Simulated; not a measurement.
`Cl[SiH2][O][GeH3]` + `O[SiH2]C#C[SiH3]` → `[SiH3]C#[C][GeH3]` + `O[SiH2]O[SiH2]Cl`  (redistribution)

Calculated with an electronic-structure code (gas phase, PBE0-D4/def2-TZVP geometries, no zero-point term in ΔE). CBS: MP2 limit from def2 TZ/QZ plus the TZ coupled-cluster correction, frozen cores. DFT in def2-TZVPP. B3LYP here is the variant with VWN-RPA as its local correlation; programs differ in this. HSE06 is defined as in plane-wave codes. For Ge outer-core shells are correlated without core-valence functions, which leaves a few kJ/mol of doubt a bond. Scalar relativity is left out up to krypton. One conformer a species, not always the lowest.

```json
{"level": "LDA (SPW92)", "ΔE (kcal/mol)": "-16.3", "difference from CCSD(T)/CBS": "0.2"}
{"level": "PBE-D4", "ΔE (kcal/mol)": "-14.5", "difference from CCSD(T)/CBS": "2.0"}
{"level": "BLYP-D4", "ΔE (kcal/mol)": "-14.6", "difference from CCSD(T)/CBS": "1.9"}
{"level": "B97M-V", "ΔE (kcal/mol)": "-14.9", "difference from CCSD(T)/CBS": "1.6"}
{"level": "PBE0-D4", "ΔE (kcal/mol)": "-15.5", "difference from CCSD(T)/CBS": "1.0"}
{"level": "B3LYP-D4", "ΔE (kcal/mol)": "-15.5", "difference from CCSD(T)/CBS": "1.0"}
{"level": "r2SCANh-D4", "ΔE (kcal/mol)": "-15.9", "difference from CCSD(T)/CBS": "0.6"}
{"level": "r2SCAN0-D4", "ΔE (kcal/mol)": "-16.3", "difference from CCSD(T)/CBS": "0.2"}
{"level": "HSE06-D4", "ΔE (kcal/mol)": "-15.5", "difference from CCSD(T)/CBS": "1.0"}
{"level": "BHLYP-D4", "ΔE (kcal/mol)": "-16.4", "difference from CCSD(T)/CBS": "0.1"}
{"level": "CAM-B3LYP-D4", "ΔE (kcal/mol)": "-16.2", "difference from CCSD(T)/CBS": "0.3"}
{"level": "ωB97X-V", "ΔE (kcal/mol)": "-15.6", "difference from CCSD(T)/CBS": "0.9"}
{"level": "ωB97M-V", "ΔE (kcal/mol)": "-16.1", "difference from CCSD(T)/CBS": "0.4"}
{"level": "B2PLYP", "ΔE (kcal/mol)": "-15.6", "difference from CCSD(T)/CBS": "0.9"}
{"level": "PBE-QIDH", "ΔE (kcal/mol)": "-16.2", "difference from CCSD(T)/CBS": "0.3"}
{"level": "PBE", "ΔE (kcal/mol)": "-14.2", "difference from CCSD(T)/CBS": "2.3"}
{"level": "revPBE", "ΔE (kcal/mol)": "-13.5", "difference from CCSD(T)/CBS": "3.0"}
{"level": "BLYP", "ΔE (kcal/mol)": "-14.0", "difference from CCSD(T)/CBS": "2.5"}
{"level": "r2SCAN", "ΔE (kcal/mol)": "-15.5", "difference from CCSD(T)/CBS": "1.0"}
{"level": "B3LYP", "ΔE (kcal/mol)": "-15.1", "difference from CCSD(T)/CBS": "1.4"}
{"level": "r2SCANh", "ΔE (kcal/mol)": "-15.8", "difference from CCSD(T)/CBS": "0.7"}
{"level": "r2SCAN0", "ΔE (kcal/mol)": "-16.2", "difference from CCSD(T)/CBS": "0.3"}
{"level": "HSE06", "ΔE (kcal/mol)": "-15.2", "difference from CCSD(T)/CBS": "1.3"}
{"level": "BHLYP", "ΔE (kcal/mol)": "-16.1", "difference from CCSD(T)/CBS": "0.4"}
{"level": "CAM-B3LYP", "ΔE (kcal/mol)": "-16.0", "difference from CCSD(T)/CBS": "0.5"}
{"level": "LC-ωPBE", "ΔE (kcal/mol)": "-16.1", "difference from CCSD(T)/CBS": "0.4"}
{"level": "RPA@PBE/def2-TZVPP", "ΔE (kcal/mol)": "-15.8", "difference from CCSD(T)/CBS": "0.7"}
{"level": "HF/def2-SVP", "ΔE (kcal/mol)": "-14.7", "difference from CCSD(T)/CBS": "1.8"}
{"level": "MP2/def2-SVP", "ΔE (kcal/mol)": "-14.4", "difference from CCSD(T)/CBS": "2.1"}
{"level": "CCSD/def2-SVP", "ΔE (kcal/mol)": "-14.5", "difference from CCSD(T)/CBS": "2.0"}
{"level": "CCSD(T)/def2-SVP", "ΔE (kcal/mol)": "-14.3", "difference from CCSD(T)/CBS": "2.2"}
{"level": "HF/def2-TZVPP", "ΔE (kcal/mol)": "-16.0", "difference from CCSD(T)/CBS": "0.5"}
{"level": "MP2/def2-TZVPP", "ΔE (kcal/mol)": "-16.5", "difference from CCSD(T)/CBS": "0.0"}
{"level": "SCS-MP2/def2-TZVPP", "ΔE (kcal/mol)": "-16.0", "difference from CCSD(T)/CBS": "0.5"}
{"level": "CCSD/def2-TZVPP", "ΔE (kcal/mol)": "-16.6", "difference from CCSD(T)/CBS": "-0.1"}
{"level": "CCSD(T)/def2-TZVPP", "ΔE (kcal/mol)": "-16.4", "difference from CCSD(T)/CBS": "0.1"}
{"level": "MP2/def2-QZVPP", "ΔE (kcal/mol)": "-16.6", "difference from CCSD(T)/CBS": "-0.1"}
{"level": "SCS-MP2/def2-QZVPP", "ΔE (kcal/mol)": "-16.0", "difference from CCSD(T)/CBS": "0.5"}
{"level": "HF/CBS(def2)", "ΔE (kcal/mol)": "-16.0", "difference from CCSD(T)/CBS": "0.5"}
{"level": "CCSD/CBS(def2)", "ΔE (kcal/mol)": "-16.7", "difference from CCSD(T)/CBS": "-0.2"}
{"level": "CCSD(T)/CBS", "ΔE (kcal/mol)": "-16.5", "difference from CCSD(T)/CBS": "0"}
```

Largest T1 diagnostic among the species: 0.013.

From r2SCAN to r2SCAN0 (25 % exact exchange), in def2-TZVPP and without D4, ΔE moves by −0.8 kcal/mol. At CCSD(T), def2-SVP lies +2.2 kcal/mol from the extrapolated value and def2-TZVPP +0.1 kcal/mol.

CCSD(T)/CBS has its own doubt, a few kJ/mol and more with outer-core shells, so smaller differences from it don't rank the levels.

Wall-clock times of runs on species here (9 to 11 atoms): BLYP-D4/def2-TZVPP single point (4 runs), 0.65 to 6 s each on 2 to 4 threads; BHLYP-D4/def2-TZVPP single point (4 runs), 1 to 8 s each on 2 to 4 threads; B3LYP-D4/def2-TZVPP single point (4 runs), 1.4 to 12 s each on 2 to 4 threads; LC-wPBE/def2-TZVPP single point, 8 s on 2 threads; MP2/def2-QZVPP single point (4 runs), 6 to 28 s each on 2 to 4 threads, plus one NVIDIA H100 GPU for one of the runs; PBE0-D4/def2-TZVP vibrational analysis (4 runs), 43 s to 7.6 min each on 2 to 4 threads. They ran on AMD EPYC 9R45 or Arm Neoverse V1 (where recorded). Some hosts and some GPUs were shared, and the program was a development build.
